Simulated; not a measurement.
`[CH3][Sn]([NH2])([F])[F]` → `[F][Sn][F]` + CH₃NH₂ at 600 K and 1 bar (stannylene formation by 1,1-elimination).

Isolated molecules relaxed with PBE0-D4/def2-TZVP; ΔE leaves out vibrations. CBS: MP2 limit from def2 TZ/QZ plus the TZ coupled-cluster correction, frozen cores. Elements past krypton have def2 core potentials. For Sn outer-core shells are correlated without core-valence functions, which leaves a few kJ/mol of doubt a bond. Each species was taken in one conformer, which may not be the lowest.

```
                   species  CCSD(T)/CBS energy (Eh)  H − E (kJ/mol)  S (J/(mol·K))
`[CH3][Sn]([NH2])([F])[F]`               -509.47039           239.7          496.9
              `[F][Sn][F]`               -413.70076            36.7          319.0
                    CH₃NH₂                -95.75281           199.3          283.8
```

H − E and S are ideal-gas, rigid-rotor, harmonic terms from PBE0-D4/def2-TZVP, for one conformer and one mirror image of each species. 1 Eh = 2625.50 kJ/mol, R = 8.31446 J/(mol·K).

Problem. By hand: ΔE, ΔH, ΔS and ΔG.

Solution. ΔE = (-413.70076) + (-95.75281) − (-509.47039) = 0.01682 Eh = 44.2 kJ/mol. Δ(H − E) = 36.7 + 199.3 − 239.7 = -3.7, so ΔH = 40.5 kJ/mol. ΔS = 319.0 + 283.8 − 496.9 = 105.9 J/(mol·K). ΔG = 40.5 − 600 × (105.9)/1000 = -23.0 kJ/mol.

Problem. By hand: the equilibrium constant, and the temperature at which ΔG would vanish if ΔH and ΔS stayed fixed.

Solution. log₁₀ K = −ΔG/(RT ln 10) = 2.0. ΔG = 0 at ΔH/ΔS = 382 K.

The number of gas molecules changes by +1, which sets the sign of ΔS. A doubt of 5 kJ/mol in ΔE shifts log₁₀ K by 0.4 here. Other conformers and mirror images would add mixing entropy, several J/(mol·K) or more a flexible species. Modes under 60 cm⁻¹, often nearly free rotors, make the harmonic entropy too high. These are equilibria of isolated gas molecules and say nothing of rates. Largest T1 diagnostic: 0.017 (customary marks: 0.02 for closed shells, 0.045 for open ones).

Wall times of runs on species here (3 to 10 atoms): PBE0-D4/def2-TZVP relaxation (3 runs), 3.4 to 75 s each; PBE0-D4/def2-TZVP vibrational analysis (3 runs), 8 to 55 s each. They ran on 2 to 4 threads of AMD EPYC 9R45 or Arm Neoverse V1 (where recorded). Some hosts were shared with other jobs. The program was a development build.
